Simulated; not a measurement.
Spin states of hydrogen telluride, started from a rough parent molecule geometry. Each multiplicity (1, 3) was relaxed separately, from its own r2SCANh/def2-TZVP with def2 ECPs geometry; that of the singlet:

```xyz
3

Te     0.0004     0.7778     0.0102
H     -1.1707    -0.3883    -0.0039
H      1.1703    -0.3895    -0.0062
```

Charge 0. Energies are electronic, without zero-point terms. Runs at multiplicity 5 are not shown (unconverged, doubtful or too high), so this orders the listed states alone. The multiplicity alone is fixed; the spatial state is the one that the search reached.

Results with frozen-core CCSD(T)/def2-TZVP with def2 ECPs (restricted for the singlet, unrestricted otherwise):

| state | ΔE (kcal/mol) | <S²> of the reference | point group | bonding | Hessian |
|---|---|---|---|---|---|
| singlet | 0.0 | 0.00 | C2v | same bonds | minimum |
| triplet | 70.9 | 2.01 | Cs | separated HTe + H (closest contact H···H 4.0 Å) | very flat minimum (lowest mode 6i cm⁻¹; its symmetry is not resolved) |

- singlet: Bond lengths (Å): Te1–H2 1.651, Te1–H3 1.651; angles (°): H2–Te1–H3 90.5.
- triplet: Distances (Å): Te1–H2 1.656; closest contact between the pieces: H2···H3 3.96.

Frozen orbitals beyond the core potentials: 4. Spin–orbit coupling is left out, which matters for heavy atoms.
triplet: Which piece holds the spin is not read from the run.
triplet: Distances between the pieces and their soft modes are only loosely converged.
